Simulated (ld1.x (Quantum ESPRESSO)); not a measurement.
**Th (Z = 90): excitation energies, all-electron against TM**

```
Element                 : Th (Z = 90)
Generator               : ld1.x (Quantum ESPRESSO) 7.5
Type                    : norm-conserving Troullier–Martins (Kleinman–Bylander form)
Functional              : PBEsol
Relativity              : scalar-relativistic
Frozen core             : [Xe] 4f14 5d10 6s2
Valence charge          : 10
Reference configuration : 5f0 6p6 6d2 7s2 7p0
Partial waves           : 7s (bound): rc 3.45 bohr; 6d (bound): rc 4.20 bohr; 5f (bound, empty): rc 1.65 bohr; 6p (bound): rc 2.60 bohr
Local potential         : the p channel
Core correction         : Bessel-smoothed model core inside 1.20 bohr
```

Energies are relative to the spin-unpolarised reference configuration 5f0 6p6 6d2 7s2 7p0; without spin polarisation the order of configurations can differ from experiment. Not all tests gave a result: 4 of 7 tests not solved or not reliable. Left out of the table: 5f0 6p6 6d2 7s1 7p0 (solver errors, printed error -1.3 eV); 5f0 6p6 6d2 7s0 7p2 (solver errors, printed error -40.1 eV); 5f0 6p5 6d2 7s2 7p0 (solver errors, printed error -50.3 eV); 5f0 6p6 6d1 7s2 7p0 (solver errors, printed error -31.2 eV).

| valence configuration | charge | ΔE all-electron (eV) | error AE − PS (meV) |
| --- | --- | --- | --- |
| 5f0 6p6 6d2 7s0 7p0 | +2 | 19.133 | -23 |
| 5f0 6p6 6d1 7s0 7p0 | +3 | 37.944 | +19 |
| 5f1 6p6 6d2 7s0 7p0 | +1 | 7.986 | -348 |

Levels in the configuration 5f0 6p6 6d1 7s0 7p0:

```
level  all-electron (eV)  pseudo (eV)
   6p            -45.267      -45.087
   6d            -22.856      -22.802
```

These tests converged, but a pseudo level misses the all-electron one widely, so the file describes the atom poorly there or has found another state: 5f0 6p6 6d1 7s0 7p0: empty 7s by 3.4 eV.

Note: ghost state, extra bound levels that the all-electron valence spectrum of the same l lacks: s at -10.0 eV. A true bound ghost makes a file unfit for plane-wave use.

Run time: the calculation behind this took 3.4 s (wall time) on one thread (processor not recorded).
